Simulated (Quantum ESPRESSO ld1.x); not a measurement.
Results of a calculation; reference values are marked as such.
The run below uses ld1.x (Quantum ESPRESSO 7.5).

```
 &input
    zed=87.0,
    iswitch=1,
    rel=0,
    dft='SLA-VWN',
    config='[Kr] 4d1 5s0 5p0',
    prefix='ld1',
    max_out_wfc=37,
    file_charge='ld1.rho',
 /
```

Command: `OMP_NUM_THREADS=1 ld1.x < ld1.in > ld1.out`

Output:

```
     Program LD1 v.7.5 starts

     --------------------------- All-electron run ----------------------------

     atomic number is 87.00
     dft =SLA-VWN   lsd =0 sic =0 latt =0  beta=0.20 tr2=1.0E-14
     Exchange-correlation= SLA-VWN
                           (   1   2   0   0   0   0   0)
     mesh =2009 r(mesh) =  99.29467 a.u. xmin = -7.00 dx = 0.00800
     1 Ry =  13.60569312 eV

     n l     nl                  e(Ry)          e(Ha)          e(eV)
     1 0     1S 1( 2.00)     -6756.6126     -3378.3063    -91928.3969
     2 0     2S 1( 2.00)     -1312.9236      -656.4618    -17863.2362
     2 1     2P 1( 6.00)     -1274.6910      -637.3455    -17343.0549
     3 0     3S 1( 2.00)      -456.7932      -228.3966     -6214.9879
     3 1     3P 1( 6.00)      -438.9374      -219.4687     -5972.0472
     4 0     4S 1( 2.00)      -221.0966      -110.5483     -3008.1728
     4 1     4P 1( 6.00)      -213.0389      -106.5194     -2898.5413
     3 2     3D 1(10.00)      -406.1707      -203.0854     -5526.2343
     4 2     4D 1( 1.00)      -198.7887       -99.3944     -2704.6585
     5 0     5S 1( 0.00)      -130.1466       -65.0733     -1770.7341
     5 1     5P 1( 0.00)      -126.1461       -63.0731     -1716.3052

     final scf error:  5.3E-15 reached in  17 iterations

     Etot =  -41321.015988 Ry,  -20660.507994 Ha, -562201.063063 eV

     Ekin =   41313.740720 Ry,   20656.870360 Ha,  562102.078004 eV
     Encl =  -90260.570621 Ry,  -45130.285310 Ha,-1228057.624970 eV
     Eh   =    8191.952148 Ry,    4095.976074 Ha,  111457.187001 eV
     Exc  =    -566.138236 Ry,    -283.069118 Ha,   -7702.703098 eV

     normalization and overlap integrals

     s(1S/1S) =  1.000000  <r> =   0.0174  <r2> =    0.0004  r(max) =   0.0116
     s(1S/2S) = -0.000000
     s(1S/3S) =  0.000000
     s(1S/4S) = -0.000000
     s(1S/5S) = -0.000000
     s(2S/2S) =  1.000000  <r> =   0.0729  <r2> =    0.0062  r(max) =   0.0627
     s(2S/3S) =  0.000000
     s(2S/4S) =  0.000000
     s(2S/5S) =  0.000000
     s(2P/2P) =  1.000000  <r> =   0.0615  <r2> =    0.0046  r(max) =   0.0485
     s(2P/3P) = -0.000000
     s(2P/4P) =  0.000000
     s(2P/5P) = -0.000000
     s(3S/3S) =  1.000000  <r> =   0.1795  <r2> =    0.0366  r(max) =   0.1690
     s(3S/4S) =  0.000000
     s(3S/5S) =  0.000000
     s(3P/3P) =  1.000000  <r> =   0.1702  <r2> =    0.0334  r(max) =   0.1573
     s(3P/4P) =  0.000000
     s(3P/5P) =  0.000000
     s(4S/4S) =  1.000000  <r> =   0.3501  <r2> =    0.1375  r(max) =   0.3472
     s(4S/5S) =  0.000000
     s(4P/4P) =  1.000000  <r> =   0.3451  <r2> =    0.1346  r(max) =   0.3417
     s(4P/5P) =  0.000000
     s(3D/3D) =  1.000000  <r> =   0.1476  <r2> =    0.0252  r(max) =   0.1227
     s(3D/4D) =  0.000000
     s(4D/4D) =  1.000000  <r> =   0.3311  <r2> =    0.1251  r(max) =   0.3231
     s(5S/5S) =  1.000000  <r> =   0.5833  <r2> =    0.3799  r(max) =   0.6030
     s(5P/5P) =  1.000000  <r> =   0.5831  <r2> =    0.3813  r(max) =   0.6078

     ------------------------ End of All-electron run ------------------------
```

Run on one thread of a shared host, so times are rough (Intel(R) Xeon(R) Processor @ 2.60GHz): 0.48 s of CPU time, 1.3 s wall, 17 iterations on 2009 mesh points.
